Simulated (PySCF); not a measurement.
## Pr(CH3)3 at several levels of theory

Computed with PySCF 2.14.0 (density fitting, no spin-orbit coupling) at the geometry relaxed with PBE0:

```xyz
13
Pr(CH3)3 (singlet in the valence; each metal's 4f electrons, 2 of them, lie in its core potential, out of spins and levels)
Pr    0.0000    0.0000   -0.8643
C     2.2783    0.0230    0.0435
H     3.0703    0.1179   -0.7271
H     2.4233    0.8696    0.7429
H     2.5047   -0.9003    0.6121
C    -1.1590    1.9615    0.0435
H    -1.6373    2.6000   -0.7271
H    -1.9647    1.6639    0.7429
H    -0.4726    2.6193    0.6121
C    -1.1192   -1.9845    0.0435
H    -1.4331   -2.7180   -0.7271
H    -0.4586   -2.5334    0.7429
H    -2.0321   -1.7190    0.6121
```

| level | basis | state | HOMO (eV) | gap (eV) | charge on Pr1 (e) | population of f-type functions on Pr1 (polarisation alone where 4f lies in the core) | dipole about the centre of mass (D) | largest force component (eV/Å) |
| --- | --- | --- | --- | --- | --- | --- | --- | --- |
| PBE0 | Pr lcecp-1-SVP with ECP48, C def2-SVP, H def2-SVP | singlet | -6.09 | 4.53 | 1.12 | 0.04 | 4.61 | 0.01 |
| wB97X | the same | singlet | -8.44 | 8.58 | 1.15 | 0.05 | 5.08 | 0.76 |
| PBE0 | Pr lcecp-1-TZVP with ECP48, C def2-TZVP, H def2-TZVP | singlet | -6.18 | 4.54 | 1.52 | 0.05 | 4.82 | 0.30 |

In the lcecp rows the 4f levels are missing from HOMO and gap, and the state counts the valence alone.

Charges are Mulliken's, which hang on the basis. The relaxation used the grid (50, 194), these runs (75, 302) or, all-electron (x2c bases, spin-free X2C Hamiltonian), (99, 590).

Task: What does r2SCAN with Pr lcecp-1-SVP with ECP48, C def2-SVP, H def2-SVP give here?

Result: state singlet, HOMO (eV) -5.11, gap (eV) 3.34, charge on Pr1 (e) 1.10, population of f-type functions on Pr1 (polarisation alone where 4f lies in the core) 0.04, dipole about the centre of mass (D) 4.51, largest force component (eV/Å) 0.15. Time: 15 s on 2 threads of Arm Neoverse V1, with other jobs on the host, from an already converged density.

In the first row's basis the gap widens with exact exchange: 3.3 eV for r2SCAN (none); 4.5 eV for PBE0 (a fixed share); 8.6 eV for wB97X (rising or full at long range).

An lcecp potential fixes the number of 4f electrons, so in runs with it no electron can move into or out of that shell.
